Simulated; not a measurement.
A nudged elastic band was laid between two geometries of ClH + H4Sn (7 atoms, charge 0, multiplicity 1).

Theory: RKS PBE-D4/def2-mTZVP.

| Item | Value |
| --- | --- |
| movable images | 7 |
| climbing image | yes |
| spring | 5.0 eV/Å² |
| optimiser | quadratic models (default) |
| start path | through a guess of the saddle point |
| force threshold | 0.05 eV/Å |
| iteration limit | 60 |
| end points | relaxed |

First end point:

```xyz
7
Properties=species:S:1:pos:R:3
Sn -0.772 0.836 -0.193
H 0.155 -0.631 -0.147
H -0.778 1.406 -1.815
H -2.367 0.470 0.331
H -0.030 1.977 0.854
H 1.401 -1.629 0.307
Cl 2.391 -2.429 0.663
```

Last end point:

```xyz
7
Properties=species:S:1:pos:R:3
Sn -0.179 1.024 0.310
H -0.237 -2.378 -1.191
H 0.047 1.054 -1.393
H -1.538 0.092 0.793
H -0.159 2.592 1.014
H 0.346 -2.289 -0.726
Cl 1.720 -0.096 1.193
```

Task: Which bonds break or form, and what moves?

Result: Bonds broken: Sn1–H2, H6–Cl7. Bonds formed: Sn1–Cl7, H2–H6. ClH + H4Sn becomes ClH3Sn + H2.

Task: Give the energies along the band, and the barrier.

Result: The run converged. The highest image is number 4 of 0 to 8, 25.3 kcal/mol above the first end and 43.0 kcal/mol above the last; the last end lies 17.6 kcal/mol below the first. A vibrational analysis at the climbing image gives 2 clearly imaginary modes (960i, 130i cm⁻¹): a point of higher order, so a lower path passes nearby. The orbitals stay closed-shell, which can raise the energy where a bond breaks towards radicals; this wasn't checked here.

```json
{"image": "0", "path coordinate (Å)": "0.00", "energy (kcal/mol)": "0.0", "Sn1–H2 (Å)": "1.74", "H6–Cl7 (Å)": "1.32", "Sn1–Cl7 (Å)": "4.63"}
{"image": "1", "path coordinate (Å)": "0.69", "energy (kcal/mol)": "0.1", "Sn1–H2 (Å)": "1.74", "H6–Cl7 (Å)": "1.32", "Sn1–Cl7 (Å)": "4.39"}
{"image": "2", "path coordinate (Å)": "1.38", "energy (kcal/mol)": "0.8", "Sn1–H2 (Å)": "1.74", "H6–Cl7 (Å)": "1.32", "Sn1–Cl7 (Å)": "3.95"}
{"image": "3", "path coordinate (Å)": "2.07", "energy (kcal/mol)": "8.7", "Sn1–H2 (Å)": "1.78", "H6–Cl7 (Å)": "1.36", "Sn1–Cl7 (Å)": "3.38"}
{"image": "4", "path coordinate (Å)": "2.76", "energy (kcal/mol)": "25.3", "Sn1–H2 (Å)": "1.99", "H6–Cl7 (Å)": "1.65", "Sn1–Cl7 (Å)": "2.92"}
{"image": "5", "path coordinate (Å)": "3.38", "energy (kcal/mol)": "5.8", "Sn1–H2 (Å)": "2.31", "H6–Cl7 (Å)": "2.01", "Sn1–Cl7 (Å)": "2.57"}
{"image": "6", "path coordinate (Å)": "3.99", "energy (kcal/mol)": "-11.3", "Sn1–H2 (Å)": "2.73", "H6–Cl7 (Å)": "2.35", "Sn1–Cl7 (Å)": "2.41"}
{"image": "7", "path coordinate (Å)": "4.60", "energy (kcal/mol)": "-16.8", "Sn1–H2 (Å)": "3.21", "H6–Cl7 (Å)": "2.74", "Sn1–Cl7 (Å)": "2.38"}
{"image": "8", "path coordinate (Å)": "5.21", "energy (kcal/mol)": "-17.6", "Sn1–H2 (Å)": "3.72", "H6–Cl7 (Å)": "3.22", "Sn1–Cl7 (Å)": "2.37"}
```

Task: What is the geometry of the highest image?

Result: 
```xyz
7
Properties=species:S:1:pos:R:3:forces:R:3
Sn -0.415 0.601 -0.038 0.00 0.00 0.00
H -0.152 -1.284 -0.633 0.00 0.00 0.01
H -0.329 1.124 -1.675 0.00 0.00 0.01
H -1.985 0.173 0.530 0.00 0.00 0.00
H 0.347 1.712 1.026 0.00 0.00 0.00
H 0.658 -1.377 -0.114 -0.01 0.00 0.00
Cl 1.877 -0.949 0.905 0.01 0.00 0.00
```

Time of the run: 48 s on 2 threads of Intel(R) Xeon(R) Platinum 8488C (Sapphire Rapids), on a shared host, peak memory 0.16 GiB.
